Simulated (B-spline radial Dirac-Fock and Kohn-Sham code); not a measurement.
Compton profile of Rn⁴⁴⁺

System: radon as Rn⁴⁴⁺, [Kr] 4d6.

Model: the impulse approximation on configuration-average Dirac-Fock orbitals. Program: a radial B-spline solver. pz is in atomic units of momentum; subshell profiles are per electron, for a selection of subshells; open shells are spread over both j values by their weights.

| pz | J total | J 3d3/2 | J 4s1/2 | J 4p3/2 | J 4d5/2 |
| --- | --- | --- | --- | --- | --- |
| 3 | 1.632 | 0.0261 | 0.0594 | 0.0685 | 0.0560 |
| 4 | 1.498 | 0.0261 | 0.0376 | 0.0577 | 0.0542 |
| 5 | 1.341 | 0.0261 | 0.0233 | 0.0437 | 0.0500 |
| 7 | 1.026 | 0.0257 | 0.0145 | 0.0190 | 0.0348 |
| 10 | 0.6951 | 0.0238 | 0.0128 | 0.00743 | 0.0123 |
| 15 | 0.4172 | 0.0172 | 0.00319 | 0.00551 | 0.00324 |
| 20 | 0.2563 | 0.00995 | 0.00154 | 0.00165 | 0.00293 |
| 30 | 0.1065 | 0.00245 | 0.000799 | 0.000506 | 0.000939 |
| 40 | 0.05123 | 0.000575 | 0.000158 | 0.000383 | 0.000214 |
| 60 | 0.01670 | 4.40e-05 | 4.78e-05 | 9.26e-05 | 1.41e-05 |
| 100 | 0.003748 | 1.03e-06 | 2.29e-05 | 5.80e-06 | < 1e-6 |

Q: What is the peak value J(0), and which subshell contributes most to it?

A: J(0) = 1.809. The 4p3/2 subshell gives the largest part, 17 %.

Mean momentum ⟨p⟩ by subshell (a.u.): 1s1/2 98.3, 2s1/2 35.0, 2p1/2 45.7, 2p3/2 38.2, 3s1/2 17.8, 3p1/2 21.1, 3p3/2 18.9, 3d3/2 22.7, 3d5/2 22.0, 4s1/2 10.5, 4p1/2 11.8, 4p3/2 11.0, 4d3/2 12.5, 4d5/2 12.2.

Values without a named source are computed, but for edge energies of neutral atoms, which are taken from tables.
